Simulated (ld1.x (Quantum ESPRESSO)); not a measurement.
What one change does to a pseudopotential (astatine (At), TM)

ld1.x (Quantum ESPRESSO) 7.5 input, shortened:

```
&input
   title='At', zed=85., rel=1, dft='PBESOL', iswitch=3,
   config='[Xe] 4f14 5d10 6s2 6p5'
 /
 &inputp
   pseudotype=2, tm=.true., lloc=0,
   nlcc=.false.
 /
3
6P  2  1   5.00   0.00  2.00  2.00  0.0
5D  3  2  10.00   0.00  1.30  1.30  0.0
6S  1  0   2.00   0.00  1.40  1.40  0.0
 &test
   configts(1)='5d10 6s2 6p5'
 /
```

Change: wave 5d (bound): rc 1.30 bohr becomes 5d (bound): rc 1.58 bohr.

Cutoffs: the cutoffs (Ry, on a coarse ladder) from which the occupation-weighted sum of valence levels, in a spherical-Bessel basis at the reference potential, stays within 10 and 1 mRy of its value at 400 Ry; they do not see the model core or the augmentation charge, which bear on the density cutoff. Errors are all-electron minus pseudo energies relative to the spin-unpolarised reference configuration.

**Question.** What does the change do?

**Answer.** The potential gets softer (100 Ry and 180 Ry → 80 Ry and 180 Ry); of the 7 tests that both files solve, the error grows in 1 and shrinks in 0 by more than 15 % and 0.3 meV (median size 5.9 → 6.2 meV); neither file shows a bound ghost. A larger radius leaves more room for a smooth pseudo-wave, so fewer plane waves are needed.

```csv
quantity,base,changed
"cutoff, loose",100 Ry,80 Ry
"cutoff, tight",180 Ry,180 Ry
loose cutoff by channel (10 mRy a level),"p 12 Ry, d 50 Ry, s 45 Ry","p 12 Ry, d 55 Ry, s 45 Ry"
bound ghosts,none,none
"error for 5d10 6s2 6p4, meV [ΔE 10.52 eV]",-3.5,-3.6
"error for 5d10 6s2 6p3, meV [ΔE 29.28 eV]",-6.1,-6.2
"error for 5d10 6s2 6p2, meV [ΔE 56.97 eV]",-5.9,-6.2
"error for 5d10 6s2 6p1, meV [ΔE 94.16 eV]",-0.4,-1.2
"error for 5d10 6s1 6p5, meV [ΔE 24.10 eV]",+5.0,+4.4
"error for 5d9 6s2 6p5, meV [ΔE 46.36 eV]",-60,-64
"error for 5d9 6s2 6p6, meV [ΔE 34.71 eV]",-131,-135
s: phases at 2.20 bohr within 0.05 rad from the reference energy up to (Ry; the scan ends near 5),0.6,0.6
p: phases at 2.20 bohr within 0.05 rad from the reference energy up to (Ry; the scan ends near 5),to the end of the scan,to the end of the scan
d: phases at 2.20 bohr within 0.05 rad from the reference energy up to (Ry; the scan ends near 5),0.8,0.8
```

Cost: of two timed runs behind this, the shorter needed 4.6 s of wall time and the longer 4.7 s, on one thread (processor not recorded).
